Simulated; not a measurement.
A set of 12 reactions (redistribution), with CCSD(T)/CBS values in kJ/mol:

```
                                                                                                                                                     reaction      ΔE
                                                                                                      `C[BH][AlH][OH]` + `CC1BC1` → `C[BH][AlH2]` + `CC1CB1O`    19.1
                                                                                        `O[SiH](Cl)[SiH2]F` + `C1N[SiH2]1` → `O[SiH2][SiH2]F` + `Cl[SiH]1CN1`     8.6
                                                                                      `O[SiH](Cl)[SiH2]F` + `CCC[SiH2]O` → `O[SiH2]C[SiH](O)Cl` + `CC[SiH2]F`  -103.4
                                                 `O[SiH2]/C=C\[SiH](O)O` + `[NH2][Ta]([F])(=[S])[Cl]` → `O[SiH2]/C=C\[SiH](O)F` + `[NH2][Ta]([OH])(=[S])[Cl]`   -26.7
                                                                                                  `N[SiH2]CBS` + `CO[SiH](N)F` → `N[SiH2]O[SiH](N)F` + `CCBS`  -158.0
                                                                      `CC[SiH2][AlH2]` + `[CH3][Al]([CH3])[CH2]Cl` → `[CH3][Al]([AlH2])[CH2]Cl` + `CC[SiH2]C`    -2.0
                                                                                                      `SB[SiH2][SeH]` + `NB(O)O` → `OB(O)BS` + `N[SiH2][SeH]`    39.9
                                                                                    `C[SiH2][AsH2]` + `F[SiH]([SiH3])S` → `[SiH3][SiH](S)[AsH2]` + `C[SiH2]F`   -12.2
                                                                          `C[N]([GeH3])[SiH2]F` + `[SiH3]CC[SiH3]` → `F[SiH2]CC[SiH3]` + `C[N]([SiH3])[GeH3]`    26.8
                                                                                                  `C[SiH2][AsH2]` + `O[SiH2]F` → `[AsH3]` + `C[SiH2]O[SiH2]F`   -81.2
`CC1=CC(C(F)(F)F)=[O+][Ti-]([OH])([F])([F])[O]1` + `[OH][Ti]([OH])([OH])[Br]` → `[OH][Ti]([F])([F])[Br]` + `CC1=CC(C(F)(F)F)=[O+][Ti-]([OH])([OH])([OH])[O]1`     9.7
                                                                    `CO[SiH2][O][GeH3]` + `O[SiH](F)[SiH](Cl)Cl` → `Cl[SiH](Cl)[GeH3]` + `CO[SiH2]O[SiH](O)F`  -141.2
```

Computed with an electronic-structure code on PBE0-D4/def2-TZVP structures; ΔE is electronic, products minus reactants. CCSD(T)/CBS adds triple-zeta CCSD(T) − MP2 to the extrapolated MP2 energy (def2 sets, frozen cores). This one scheme is used for every species. Double bonds are as drawn, so ΔE can hold a change between cis and trans. Functionals use def2-TZVPP. B3LYP here is the variant with VWN-RPA as its local correlation; programs differ in this. def2 core potentials past Kr. For As, Br, Ge, Se, Ta, Ti outer-core shells are correlated without core-valence functions, which leaves a few kJ/mol of doubt a bond. Scalar relativity is left out up to krypton. Each species was taken in one conformer, which may not be the lowest. Close contacts that the SMILES don't draw, and that count in the energies: Cl···Al 2.50 Å in `[CH3][Al]([CH3])[CH2]Cl`; Cl···Al 2.50 Å in `[CH3][Al]([AlH2])[CH2]Cl`.

Question: Give the mean, mean absolute and largest difference (level minus CCSD(T)/CBS, kJ/mol) for: PBE-D4, PBE0-D4, ωB97M-V, B2PLYP, PBE, PBE0, B3LYP, MP2/def2-TZVPP, CCSD(T)/def2-TZVPP, HF/def2-QZVPP, MP2/def2-QZVPP, SCS-MP2/def2-QZVPP, HF/CBS(def2), MP2/CBS(def2). (Estimate.)

Answer: the program gave:
| level | mean | mean absolute | largest |
| --- | --- | --- | --- |
| PBE-D4 | 5.5 | 8.5 | 17.9 |
| PBE0-D4 | 3.2 | 5.5 | 11.5 |
| ωB97M-V | 0.1 | 2.9 | -7.0 |
| B2PLYP | 0.5 | 2.4 | 4.8 |
| PBE | 5.9 | 8.7 | 18.1 |
| PBE0 | 3.6 | 5.6 | 12.1 |
| B3LYP | 1.9 | 4.1 | 10.0 |
| MP2/def2-TZVPP | -1.1 | 1.6 | -9.2 |
| CCSD(T)/def2-TZVPP | -0.1 | 1.5 | -4.8 |
| HF/def2-QZVPP | -2.6 | 6.3 | -27.8 |
| MP2/def2-QZVPP | -1.1 | 2.1 | -8.8 |
| SCS-MP2/def2-QZVPP | -1.0 | 2.4 | -6.6 |
| HF/CBS(def2) | -2.7 | 6.3 | -28.2 |
| MP2/CBS(def2) | -0.9 | 2.5 | -8.6 |

The largest T1 diagnostic in the set is 0.022, for `[OH][Ti]([OH])([OH])[Br]` (customary mark 0.02).

CCSD(T)/CBS is a level of theory with its own doubt, and the functionals carry their triple-zeta basis error, so these figures describe this set and don't rank the functionals.

Wall times of runs on species here (4 to 21 atoms): PBE-D4/def2-TZVPP single point (46 runs), 0.35 to 18 s each on 2 to 11 threads, plus one NVIDIA H100 GPU for 9 of the runs; B97M-V/def2-TZVPP single point (32 runs), 1 to 25 s each on 2 to 11 threads, plus one NVIDIA H100 GPU for 3 of the runs; wB97M-V/def2-TZVPP single point (46 runs), 1.1 to 39 s each on 2 to 11 threads, plus one NVIDIA H100 GPU for 9 of the runs; CCSD(T)/def2-QZVPP single point (5 runs), 9.1 s to 2.5 min each on 2 threads, plus one NVIDIA H100 GPU for 4 of the runs; PBE0-D4/def2-TZVP relaxation (46 runs), 1.4 s to 4 min each on 2 to 11 threads, plus one NVIDIA H100 GPU for 10 of the runs; PBE0-D4/def2-TZVP vibrational analysis (29 runs), 4.7 s to 9.5 min each on 2 to 8 threads, plus one NVIDIA H100 GPU for 2 of the runs. They ran on various AMD EPYC, Arm Neoverse and Intel Xeon processors (where recorded). Some hosts and some GPUs were shared with other jobs. The program was a development build.
